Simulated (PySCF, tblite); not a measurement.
Isomers of C4H13NSSi, one GFN2-xTB conformer each. Single-point energies are computed at PBE0/pcSseg-1 (PySCF, gas phase, no added dispersion term), electronic only.

| SMILES | GFN2-xTB relative energy (kcal/mol) |
| --- | --- |
| CS[SiH2]NC(C)C | 3.5 |
| CCCN(C)[SiH2]S | 0.0 |
| CC(C)(CN)[SiH2]S | 28.9 |

Conformers: `[CH3:1][S:2][SiH2:3][NH:4][CH:5]([CH3:6])[CH3:7]` with C1–S2–Si3–N4 64°, S2–Si3–N4–C5 -179°, Si3–N4–C5–C6 151°; `[CH3:1][CH2:2][CH2:3][N:4]([CH3:5])[SiH2:6][SH:7]` with C1–C2–C3–N4 174°, C2–C3–N4–C5 75°, C3–N4–Si6–S7 -29°, N4–Si6–S7–H -172°; `[CH3:1][C:2]([CH3:3])([CH2:4][NH2:5])[SiH2:6][SH:7]` with C1–C2–C4–N5 -173°, C2–C4–N5–H -62° and 178°, C1–C2–Si6–S7 165°, C2–Si6–S7–H -173°.

Problem. What does PBE0/pcSseg-1 give for the same structures?

Solution. 
```json
{"SMILES": "CS[SiH2]NC(C)C", "PBE0/pcSseg-1 E (Eh)": "-902.15398", "PBE0/pcSseg-1 (kcal/mol)": "0.0", "GFN2-xTB (kcal/mol)": "3.5", "point group": "C1"}
{"SMILES": "CCCN(C)[SiH2]S", "PBE0/pcSseg-1 E (Eh)": "-902.14132", "PBE0/pcSseg-1 (kcal/mol)": "7.9", "GFN2-xTB (kcal/mol)": "0.0", "point group": "C1"}
{"SMILES": "CC(C)(CN)[SiH2]S", "PBE0/pcSseg-1 E (Eh)": "-902.13186", "PBE0/pcSseg-1 (kcal/mol)": "13.9", "GFN2-xTB (kcal/mol)": "28.9", "point group": "C1"}
```

GFN2-xTB puts CCCN(C)[SiH2]S lowest instead; measured from each level's own lowest isomer, the values differ by up to 15.0 kcal/mol (CC(C)(CN)[SiH2]S: 28.9 against 13.9). As drawn, the highest has an S–H bond and an Si–C bond, which the lowest lacks.

Problem. Which frontier levels, dipoles and rotational constants go with these structures?

Solution. 
```tsv
SMILES	HOMO (eV, PBE0/pcSseg-1)	LUMO (eV)	dipole (D)	A, B, C (MHz)
CS[SiH2]NC(C)C	-6.73	0.58	2.42	3433, 817.8, 718.4
CCCN(C)[SiH2]S	-6.45	0.52	1.76	2023, 1183, 817.8
CC(C)(CN)[SiH2]S	-6.79	0.50	2.11	2243, 1273, 1042
```

Problem. What happens when harmonic zero-point energies from GFN2-xTB frequencies are added?

Solution. 
```json
{"SMILES": "CS[SiH2]NC(C)C", "ZPE (kcal/mol)": "103.1", "electronic (kcal/mol)": "0.0", "with ZPE (kcal/mol)": "0.0"}
{"SMILES": "CCCN(C)[SiH2]S", "ZPE (kcal/mol)": "102.2", "electronic (kcal/mol)": "7.9", "with ZPE (kcal/mol)": "7.1"}
{"SMILES": "CC(C)(CN)[SiH2]S", "ZPE (kcal/mol)": "101.8", "electronic (kcal/mol)": "13.9", "with ZPE (kcal/mol)": "12.7"}
```

The zero-point energies span 1.3 kcal/mol. The order is unchanged.

Wall times with 20 atoms in the input: PBE0/pcSseg-1 NMR shielding in PySCF (3 runs), 34 to 77 s each. They ran on one thread of various Arm Neoverse and Intel Xeon processors. Each time covers all that its run computed. The hosts were shared, so the times are rough.
